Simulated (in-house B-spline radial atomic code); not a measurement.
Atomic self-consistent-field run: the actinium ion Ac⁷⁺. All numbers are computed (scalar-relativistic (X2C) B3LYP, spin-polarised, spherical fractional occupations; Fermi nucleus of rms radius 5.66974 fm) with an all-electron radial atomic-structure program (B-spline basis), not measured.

Command:
```bash
python run_scf.py task.json out
```
Settings (nuclear radius in fm, mass in u):
```
Z                89
configuration    [Xe] 4f14 5d10 6s2 6p2
hamiltonian      x2c
method           b3lyp
spin_polarised   True
nucleus          fermi
rms_radius       5.66974
atomic_mass      227.02775
speed_of_light   137.035999084
```

Output (hartree, bohr):
```
 radial grid: 68 intervals, B-splines of order 8, outer radius 24.9351 bohr

 iter        energy (Eh)    residual
    1      -25689.489553    1.22e+00
    2      -25698.847828    3.93e-01
    3      -25701.226258    1.00e-01
    4      -25701.366293    3.29e-02
    5      -25701.381762    1.14e-02
    6      -25701.383606    1.42e-03
    7      -25701.383638    5.15e-04
    8      -25701.383642    1.06e-05
    9      -25701.383642    7.15e-07

 total energy                    -25701.38364
 kinetic                           30961.5446
 electron-nucleus                 -65654.8823
 Hartree                            9446.4812
 exact exchange                      -89.4528
 exchange-correlation               -365.0744

 orbital      occ     eigenvalue          <r>       <r^2>       <1/r>       r_max
 1s up      1.000     -3924.8018    0.0134101 0.000258383     132.398    0.007556
 1s down    1.000     -3924.7974    0.0134101 0.000258383     132.398    0.007556
 2s up      1.000      -728.0608    0.0592149  0.00422623       31.53     0.05058
 2s down    1.000      -728.0588    0.0592148  0.00422623     31.5299     0.05058
 2p up      3.000      -616.4722    0.0548272  0.00369988     23.6967      0.0422
 2p down    3.000      -616.4686    0.0548274  0.00369989     23.6967      0.0422
 3s up      1.000      -184.4059     0.154585   0.0275035     11.1795      0.1437
 3s down    1.000      -184.4029     0.154586   0.0275035     11.1794      0.1437
 3p up      3.000      -152.8955     0.157606   0.0289391     9.13606      0.1449
 3p down    3.000      -152.8917     0.157608   0.0289394     9.13595      0.1449
 3d up      5.000      -122.1552     0.144152   0.0243077     8.31083      0.1186
 3d down    5.000      -122.1526     0.144152   0.0243076     8.31083      0.1186
 4s up      1.000       -48.3465     0.337634    0.128812     4.68701       0.321
 4s down    1.000       -48.3411     0.337636    0.128812     4.68684       0.321
 4p up      3.000       -37.9335     0.360876     0.14807     3.96002        0.34
 4p down    3.000       -37.9275     0.360878    0.148069     3.95988        0.34
 4d up      5.000       -26.3889     0.377129    0.163854     3.52016      0.3449
 4d down    5.000       -26.3841       0.3771    0.163826     3.52039      0.3449
 5s up      1.000       -12.7467     0.714713    0.570945     2.01676      0.6751
 5s down    1.000       -12.7326     0.714855    0.571107       2.016      0.6753
 5p up      3.000        -9.5486     0.800314    0.718661     1.70227      0.7459
 5p down    3.000        -9.5344     0.800111    0.718035     1.70199      0.7463
 4f up      7.000       -14.2134      0.37861    0.168581     3.15385      0.3022
 4f down    7.000       -14.2088      0.37856    0.168532     3.15417      0.3022
 5d up      5.000        -5.8968       0.9507     1.02452     1.38642      0.8548
 5d down    5.000        -5.8788     0.946898     1.01543      1.3913      0.8543
 6s up      1.000        -4.2450      1.51328     2.53868    0.885957       1.429
 6s down    1.000        -4.1493      1.50759     2.52343    0.892817       1.421
 6p up      2.000        -3.3254      1.74304     3.36965    0.746978       1.644

 Slater integrals (Eh)
   F0(6s up,6s up)               0.593157
   F0(6s up,6s down)             0.594241
   F0(6s up,6p up)               0.548173
   G1(6s up,6p up)               0.355328
   F0(6s down,6s down)           0.595339
   F0(6s down,6p up)             0.548904
   F0(6p up,6p up)               0.514999
   F2(6p up,6p up)               0.285527
```

Time taken, with all properties: 0.63 s on 1 thread of Arm Neoverse V1, with other jobs on the host.

Caution: exact exchange at fractional occupations of open shells leaves self-interaction of up to several eV.

One-electron X2C: radii and densities carry no picture-change correction, so inner-shell <1/r> comes out high (for 1s by about 2 % at Z = 33, 5 % at 54, 10 % at 75, 30 % at 118) and <r> low.
